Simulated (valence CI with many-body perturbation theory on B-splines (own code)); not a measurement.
**Po III: electric-dipole lines**

Computed by valence CI with perturbative core correlation (CI+MBPT): four valence electrons over a frozen Dirac-Fock core [Xe] 4f14 5d10, radial functions for each j: 11 s, 11 p, 10 d, 8 f, 5 g, 2 h, with the one-electron correlation potential Σ1, the two-electron term Σ2, the three-electron term Σ3, Breit, model QED; selected CI, second order for the rest, scaled by the run's own slope (own B-spline code, finite nucleus).

No measured levels were compared; by estimate levels hold to about 250 cm⁻¹ or 0.2 % of their energy and the worst to 1 %, as in measured heavy ions of charge 2 to 7. Among the levels kept, up to 640 cm⁻¹ of a level comes from second order outside the variational space, and about a tenth of that is noise between levels of different J, which matters for small intervals. The list stops below the first excitations out of the core.

Lines 351 to 400 of 577 in falling wavelength, among levels below 193244 cm⁻¹, chosen from the strongest by gf and those to the six lowest levels. Wavelengths and rates use the calculated energies, so an error of 200 cm⁻¹ moves a line at 2454 Å by 0.49 % and its rate by three times that or more. Electric multipoles are in the length gauge, E1 and E2 with the static RPA response of the core. Weak lines are less certain than strong ones. Lines between different terms over intervals too small for the method are left out, as are lines whose strength nearly cancels. Where a level lies close to another of its J and parity, the split of strength between their lines is uncertain. The highest levels of a list are the least certain.

Levels are named by their leading jj configuration (3d3/2^4 stands for four electrons in 3d with j = 3/2), which in mixed levels can hold well under half, so a name can repeat and another be missing. Letters in brackets count levels of one name in rising energy.

```csv
λ vac (Å),Upper,Lower,A (s⁻¹),log gf,Branch %
2454,(5f5/2 6s^2 6p1/2) J=3,(6s^2 6p1/2 6d3/2) J=2,5.70e+08,0.56,94.1
2447,(5f7/2 6s^2 6p3/2) J=3,(6s^2 6p3/2 6d5/2) J=4,1.38e+07,-1.06,2.8
2431,(6s^2 6p1/2 6f5/2) J=3 [a],(6s^2 6p3/2 6d3/2) J=2,2.01e+08,0.10,55.8
2397,(5f5/2 6s^2 6p3/2) J=1,(6s^2 6p3/2 6d5/2) J=2,1.87e+07,-1.31,3.1
2394,(5f5/2 6s^2 6p1/2) J=2,(6s^2 6p1/2 6d5/2) J=2,2.50e+07,-0.97,4.3
2393,(6s^2 6p1/2 6f5/2) J=3 [b],(6s^2 6p3/2 6d3/2) J=2,3.93e+07,-0.63,22.1
2369,(5f5/2 6s^2 6p3/2) J=3,(6s^2 6p3/2 6d3/2) J=2,5.12e+07,-0.52,12.5
2346,(6s^2 6p1/2 6f5/2) J=3 [a],(6s^2 6p3/2 7s) J=2,3.03e+07,-0.76,8.4
2314,(5f5/2 6s^2 6p1/2) J=2,(6s^2 6p1/2 6d3/2) J=2,7.60e+07,-0.52,13.2
2301,(5f7/2 6s^2 6p3/2) J=2,(6s^2 6p3/2 6d5/2) J=2,7.43e+07,-0.53,14.6
2293,(6s^2 6p1/2 6f5/2) J=2,(6s 6p1/2 6p3/2^2) J=1 [a],2.21e+07,-1.06,9.4
2287,(5f5/2 6s^2 6p3/2) J=3,(6s^2 6p3/2 7s) J=2,1.12e+07,-1.21,2.7
2207,(5f5/2 6s^2 6p1/2) J=2,(6s^2 6p1/2 7s) J=1 [b],7.87e+07,-0.54,13.7
2206,(5f5/2 6s^2 6p3/2) J=2,(6s^2 6p3/2 7s) J=1,2.28e+07,-1.08,4.3
2200,(5f5/2 6s^2 6p3/2) J=2,(6s^2 6p3/2 6d3/2) J=2,2.97e+07,-0.97,5.6
2166,(6s^2 6p1/2 9s) J=1,(6s^2 6p1/2 7p3/2) J=2,8.04e+07,-0.77,9.1
2158,(6s^2 6p1/2 9s) J=0,(6s^2 6p1/2 7p3/2) J=1,9.77e+07,-1.17,13.5
2149,(5f5/2 6s^2 6p1/2) J=2,(6s^2 6p1/2 7s) J=1 [a],2.38e+08,-0.08,41.4
2147,(5f5/2 6s^2 6p3/2) J=1,(6s^2 6p3/2 7s) J=1,4.56e+07,-1.02,7.6
2133,(5f5/2 6s^2 6p3/2) J=2,(6s 6p1/2 6p3/2^2) J=1 [a],1.45e+08,-0.30,27.7
2130,(6s 6p1/2^2 6p3/2) J=2,(6s^2 6p3/2^2) J=2,1.08e+06,-2.43,3.5
2091,(6s^2 6p1/2 7s) J=1 [b],(6s^2 6p3/2^2) J=0,6.36e+03,-4.90,0.0
2078,(5f5/2 6s^2 6p3/2) J=1,(6s 6p1/2 6p3/2^2) J=1 [a],1.30e+08,-0.60,21.6
2069,(5f7/2 6s^2 6p3/2) J=2,(6s^2 6p3/2 7s) J=1,1.11e+08,-0.45,21.8
2065,(5f7/2 6s^2 6p3/2) J=2,(6s^2 6p3/2 6d3/2) J=2,3.63e+07,-0.94,7.1
2059,(6s^2 6p1/2 8d5/2) J=3,(6s^2 6p1/2 7p3/2) J=2,1.01e+08,-0.35,21.8
2047,(6s^2 6p1/2 8d5/2) J=2,(6s^2 6p1/2 7p3/2) J=1,8.78e+07,-0.56,13.4
2025,(6s^2 6p3/2 7p3/2) J=2,(6s^2 6p1/2 6d5/2) J=3,1.77e+07,-1.27,4.7
2000,(5f5/2 6s^2 6p3/2) J=1,(6s 6p1/2 6p3/2^2) J=0,1.61e+08,-0.54,26.8
1951,(6s^2 6p1/2 6f7/2) J=4,(6s 6p1/2 6p3/2^2) J=3,2.66e+07,-0.86,15.2
1941,(5f5/2 6s^2 6p3/2) J=3,(6s 6p1/2 6p3/2^2) J=3,2.16e+07,-1.07,5.3
1939,(6s^2 6p1/2 6f5/2) J=3 [a],(6s 6p1/2 6p3/2^2) J=2 [a],1.78e+07,-1.15,4.9
1931,(5f7/2 6s^2 6p3/2) J=4,(6s 6p1/2 6p3/2^2) J=3,2.49e+08,0.10,45.9
1923,(6s^2 6p1/2 8d3/2) J=1,(6s^2 6p1/2 7p1/2) J=0,7.23e+07,-0.92,6.7
1901,(6s^2 6p1/2 6f5/2) J=2,(6s 6p1/2 6p3/2^2) J=2 [a],1.64e+07,-1.35,7.0
1899,(5f5/2 6s^2 6p3/2) J=3,(6s 6p1/2 6p3/2^2) J=2 [a],1.80e+08,-0.17,44.0
1865,(6s^2 6p1/2 9s) J=1,(6s^2 6p1/2 7p1/2) J=1,4.79e+07,-1.13,5.4
1862,(6s^2 6p1/2 6f5/2) J=2,(6s^2 6p1/2 6d3/2) J=1,4.99e+07,-0.89,21.4
1857,(5f7/2 6s^2 6p3/2) J=3,(6s 6p1/2 6p3/2^2) J=3,6.45e+07,-0.63,13.0
1827,(5f5/2 6s^2 6p3/2) J=2,(6s 6p1/2 6p3/2^2) J=3,1.63e+07,-1.39,3.1
1810,(6s^2 6p1/2 8d3/2) J=2,(6s^2 6p1/2 7p1/2) J=1,1.24e+08,-0.51,34.3
1805,(5f5/2 6s^2 6p1/2) J=3,(6s 6p1/2^2 6p3/2) J=2,5.49e+06,-1.73,0.9
1797,(6s^2 6p1/2 7f7/2) J=3,(6s^2 6p3/2 6d3/2) J=2,1.68e+07,-1.25,8.2
1789,(5f5/2 6s^2 6p3/2) J=2,(6s 6p1/2 6p3/2^2) J=2 [a],4.07e+07,-1.01,7.8
1787,(6s^2 6p1/2 8d3/2) J=1,(6s^2 6p1/2 7p1/2) J=1,4.82e+07,-1.16,4.4
1770,(5f7/2 6s^2 6p1/2) J=3,(6s 6p1/2^2 6p3/2) J=2,9.55e+07,-0.50,17.7
1729,(5f5/2 6s^2 6p1/2) J=2,(6s 6p1/2^2 6p3/2) J=2,1.22e+07,-1.56,2.1
1716,(6s^2 6p1/2 7s) J=1 [a],(6s^2 6p3/2^2) J=2,1.25e+05,-3.78,0.0
1681,(6s^2 6p1/2 7s) J=1 [b],(6s^2 6p3/2^2) J=2,6.99e+06,-2.05,0.4
1628,(6s^2 6p1/2 6f5/2) J=3 [a],(6s^2 6p1/2 6d5/2) J=3,1.83e+07,-1.29,5.1
```

How does gf follow from A for the line at 2000 Å?

gf = 1.4992 × (2J+1)_upper × A / σ², with σ = 49998 cm⁻¹ and 2J+1 = 3: gf = 0.289.

The calculation behind this took 6 min on one thread of Intel Xeon at 2.3 GHz. The host was shared with other jobs, which can slow a run.
